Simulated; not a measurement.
Reactions of `[CH3][AlH][Zn][CH3]`.

Calculated with an electronic-structure code (gas phase, PBE0-D4/def2-TZVP geometries, no zero-point term in ΔE). CCSD(T)/CBS is the MP2 limit (def2-TZVPP, def2-QZVPP) plus CCSD(T) − MP2 in def2-TZVPP, frozen cores. This one scheme is used for every species. DFT in def2-TZVPP. def2 core potentials past Kr. For Ga, Te outer-core shells are correlated without core-valence functions, which leaves a few kJ/mol of doubt a bond. Scalar relativity is left out up to krypton. One conformer a species, not always the lowest.

```csv
reaction,r2SCAN-D4 (kJ/mol),HF/CBS(def2) (kJ/mol),PBE0-D4 (kJ/mol),CCSD/CBS(def2) (kJ/mol),CCSD(T)/CBS(def2) (kJ/mol)
`[CH3][AlH][Zn][CH3]` + `C=CN[CH2][GaH2]` → `C=C[NH][Zn][CH3]` + `[CH3][AlH][CH2][GaH2]`,-69,-99,-58,-84,-79
`[CH3][AlH][Zn][CH3]` + `[NH2][AlH2]` → `[CH3][Zn][NH][AlH2]` + `[CH3][AlH2]`,-11,-8,-1,-12,-14
`[CH3][AlH][Zn][CH3]` + `COCF` → `CO[CH2][AlH][CH3]` + `[CH3][Zn][F]`,-89,-75,-77,-94,-95
`[CH3][AlH][Zn][CH3]` + `FCS` → `[CH3][AlH][S]CF` + `[CH3][ZnH]`,-101,-92,-92,-93,-95
`[CH3][AlH][Zn][CH3]` + `C[O][AlH][F]` → `[CH3][AlH][AlH][F]` + `C[O][Zn][CH3]`,121,127,117,120,118
`[CH3][AlH][Zn][CH3]` + `[NH2][AlH][OH]` → `[CH3][Zn][O][AlH][NH2]` + `[CH3][AlH2]`,-48,-58,-34,-51,-51
`[CH3][AlH][Zn][CH3]` + `COC` → `CO[CH2][AlH][CH3]` + `[CH3][ZnH]`,41,60,48,49,47
`[CH3][AlH][Zn][CH3]` + `N=CO` → `[CH3][Zn][O]C=N` + `[CH3][AlH2]`,-27,-37,-14,-28,-29
`[CH3][AlH][Zn][CH3]` → `[CH3][Zn][CH2][AlH2]`,11,23,19,13,10
`[CH3][AlH][Zn][CH3]` + H₂Te → `[CH3][AlH][TeH]` + `[CH3][ZnH]`,-111,-106,-105,-107,-108
```

Largest T1 diagnostic: 0.016, for `[CH3][Zn][O]C=N`.

Wall-clock times of runs on species here (3 to 14 atoms): PBE0-D4/def2-TZVPP single point (24 runs), 0.25 to 9 s each on 2 to 4 threads, plus one NVIDIA H100 GPU for one of the runs; CCSD(T)/def2-QZVPP single point (5 runs), 3 s to 9.2 min each on 2 threads, plus one NVIDIA H100 GPU for one of the runs. They ran on various AMD EPYC, Arm Neoverse and Intel Xeon processors (where recorded). Some hosts and some GPUs were shared, and the program was a development build.
